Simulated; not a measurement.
Charge is removed step by step from the 6s down level of the uranium ion U2+, starting from [Xe] 4f14 5d10 5f4 6s(up 1, down 1) 6p6. Calculated with a radial shooting solver on a logarithmic mesh with Libxc functionals: scalar-relativistic Kohn-Sham, PBE, spin-polarised, spherical densities, finite nucleus; open shells are filled with parallel spins first (spin-orbit coupling, left out, can overturn this in heavy ions); Fermi nuclear charge, rms radius 5.8571 fm.

[
 {"removed (e)": "0", "E - E(0) (eV)": "0.000", "eigenvalue (eV)": "-56.648", "E minus straight line (eV)": "0.000"},
 {"removed (e)": "0.25", "E - E(0) (eV)": "14.501", "eigenvalue (eV)": "-59.485", "E minus straight line (eV)": "-1.097"},
 {"removed (e)": "0.5", "E - E(0) (eV)": "29.722", "eigenvalue (eV)": "-62.402", "E minus straight line (eV)": "-1.474"},
 {"removed (e)": "0.75", "E - E(0) (eV)": "45.681", "eigenvalue (eV)": "-65.385", "E minus straight line (eV)": "-1.114"},
 {"removed (e)": "1", "E - E(0) (eV)": "62.393", "eigenvalue (eV)": "-68.424", "E minus straight line (eV)": "0.000"}
]

Removing the whole electron costs 62.393 eV by Delta-SCF, against 56.648 eV from minus the eigenvalue at the starting occupation. Slater's transition state (half an electron removed) gives 62.402 eV. Integrating minus the eigenvalue over the occupation (Janak's theorem) gives 62.446 eV. In this scalar-relativistic scheme the density is built from large components alone, so the theorem holds only approximately. The mean slope of the eigenvalue, de/dn, is 11.8 eV per electron.

Time and hardware: 5 timed runs behind this took 0.35 to 0.41 s of wall time each (median 0.4 s), on one thread (processor not recorded).
